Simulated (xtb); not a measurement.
xtb input:

```bash
xtb mol.xyz --gfn 2 --ohess tight --chrg -1 --uhf 0
```
mol.xyz:
```
4

F     -0.88441329     0.98784230     0.13010991
C     -0.20723575    -0.22338273     0.25899122
Cl     1.51359781     0.04663812     0.22080072
H     -0.50424971    -0.84980905    -0.54697988
```

**Question.** Which total energy does the run end on?

**Answer.** -12.08452 Eh (GFN2-xTB).

It need not be the lowest isomer of its formula. Whether it binds its extra electron was not tested at this geometry.
